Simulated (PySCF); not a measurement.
C3H7Si, charge +1, singlet, geometry from GFN2-xTB (a state made from the parent by changing its charge); MP2/6-31G** (PySCF).

Input for PySCF:
```python
from pyscf import gto, scf, mp

mol = gto.Mole()
mol.atom = '''
    C     0.110082   -1.244032    0.516006
    C     1.219927   -0.188296    0.219069
    Si   -0.090746    1.025513   -0.425368
    C    -1.161862   -0.467893    0.053108
    H     0.066940   -1.502071    1.569881
    H     0.256923   -2.157900   -0.051779
    H     1.962563   -0.525041   -0.503858
    H     1.774263    0.124978    1.103433
    H    -0.209214    2.364325   -0.980687
    H    -1.889108   -0.305065    0.848173
    H    -1.700809   -0.955083   -0.759118
'''
mol.basis = '6-31g**'
mol.charge = 1
mol.spin = 0
mol.verbose = 4
mol.build()

mf = scf.RHF(mol)
mf.kernel()

pt = mp.MP2(mf, frozen=8)
pt.kernel()
print('E(MP2) = %.10f' % pt.e_tot)
```

The log (banner, timings and long lists left out):

```
PySCF version 2.14.0

[INPUT] verbose = 4
[INPUT] num. atoms = 11
[INPUT] num. electrons = 38
[INPUT] charge = 1
[INPUT] spin (= nelec alpha-beta = 2S) = 0
[INPUT] symmetry False subgroup None
[INPUT] Mole.unit = angstrom
[INPUT] Symbol           X                Y                Z      unit          X                Y                Z       unit  Magmom
[INPUT]  1 C      0.110082000000  -1.244032000000   0.516006000000 AA    0.208024831244  -2.350879770195   0.975110018632 Bohr   0.0
[INPUT]  2 C      1.219927000000  -0.188296000000   0.219069000000 AA    2.305327921962  -0.355827870351   0.413980412382 Bohr   0.0
[INPUT]  3 Si    -0.090746000000   1.025513000000  -0.425368000000 AA   -0.171485086900   1.937938707181  -0.803829022154 Bohr   0.0
[INPUT]  4 C     -1.161862000000  -0.467893000000   0.053108000000 AA   -2.195600974539  -0.884189625601   0.100359575023 Bohr   0.0
[INPUT]  5 H      0.066940000000  -1.502071000000   1.569881000000 AA    0.126498266778  -2.838502809652   2.966645138158 Bohr   0.0
[INPUT]  6 H      0.256923000000  -2.157900000000  -0.051779000000 AA    0.485514105102  -4.077840004199  -0.097848129004 Bohr   0.0
[INPUT]  7 H      1.962563000000  -0.525041000000  -0.503858000000 AA    3.708706572205  -0.992183694168  -0.952153625671 Bohr   0.0
[INPUT]  8 H      1.774263000000   0.124978000000   1.103433000000 AA    3.352871142949   0.236174191596   2.085186166807 Bohr   0.0
[INPUT]  9 H     -0.209214000000   2.364325000000  -0.980687000000 AA   -0.395357161425   4.467926719462  -1.853229843921 Bohr   0.0
[INPUT] 10 H     -1.889108000000  -0.305065000000   0.848173000000 AA   -3.569896739725  -0.576489300190   1.602814676251 Bohr   0.0
[INPUT] 11 H     -1.700809000000  -0.955083000000  -0.759118000000 AA   -3.214063200195  -1.804845296228  -1.434525116228 Bohr   0.0

nuclear repulsion = 158.000794473924
number of shells = 47
number of NR pGTOs = 181
number of NR cGTOs = 95
basis = 6-31g**
ecp = {}

******** <class 'pyscf.scf.hf.RHF'> ********
method = RHF
initial guess = minao
damping factor = 0
level_shift factor = 0
DIIS = <class 'pyscf.scf.diis.CDIIS'>
diis_start_cycle = 1
diis_space = 8
diis_damp = 0
SCF conv_tol = 1e-09
SCF conv_tol_grad = None
SCF max_cycles = 50
direct_scf = True
direct_scf_tol = 1e-13
Set gradient conv threshold to 3.16228e-05
Initial guess from minao.
init E= -407.098130368097
  HOMO = -0.289402156467335  LUMO = -0.0529407351210849  gap/eV = 6.43444
cycle= 1 E= -406.224804129669  delta_E= 0.873  |g|= 0.402  |ddm|= 2.71
  HOMO = -0.666702440191723  LUMO = -0.244722918822049  gap/eV = 11.48265
cycle= 2 E= -406.290632013532  delta_E= -0.0658  |g|= 0.112  |ddm|= 0.707
  HOMO = -0.616849628088062  LUMO = -0.184914349440561  gap/eV = 11.75356
cycle= 3 E= -406.295230064396  delta_E= -0.0046  |g|= 0.0388  |ddm|= 0.144
  HOMO = -0.627105876060831  LUMO = -0.187764095586494  gap/eV = 11.95510
cycle= 4 E= -406.295807524646  delta_E= -0.000577  |g|= 0.00856  |ddm|= 0.0547
  HOMO = -0.626717244713289  LUMO = -0.189177302788682  gap/eV = 11.90607
cycle= 5 E= -406.295847807524  delta_E= -4.03e-05  |g|= 0.00298  |ddm|= 0.0139
  HOMO = -0.627085664220596  LUMO = -0.189010016928955  gap/eV = 11.92065
cycle= 6 E= -406.295853649047  delta_E= -5.84e-06  |g|= 0.000758  |ddm|= 0.00485
  HOMO = -0.627027174550552  LUMO = -0.188929320764575  gap/eV = 11.92125
cycle= 7 E= -406.295854321365  delta_E= -6.72e-07  |g|= 0.000154  |ddm|= 0.00215
  HOMO = -0.626994609866077  LUMO = -0.188900852016681  gap/eV = 11.92114
cycle= 8 E= -406.295854343257  delta_E= -2.19e-08  |g|= 3.62e-05  |ddm|= 0.000415
  HOMO = -0.62699652027981  LUMO = -0.188901561973239  gap/eV = 11.92117
cycle= 9 E= -406.295854343751  delta_E= -4.94e-10  |g|= 7.55e-06  |ddm|= 4.63e-05
  HOMO = -0.626995304835515  LUMO = -0.188901670007949  gap/eV = 11.92114
Extra cycle  E= -406.295854343782  delta_E= -3.18e-11  |g|= 3.32e-06  |ddm|= 1.31e-05
converged SCF energy = -406.295854343782

******** <class 'pyscf.mp.mp2.RMP2'> ********
nocc = 11, nmo = 87
frozen orbitals 8
E(RMP2) = -406.787459705389  E_corr = -0.491605361606039
E(SCS-RMP2) = -406.792474377968  E_corr = -0.496620034185186
E_corr(same-spin) = -0.107661230471608
E_corr(oppo-spin) = -0.383944131134431
E(MP2) = -406.7874597054
```
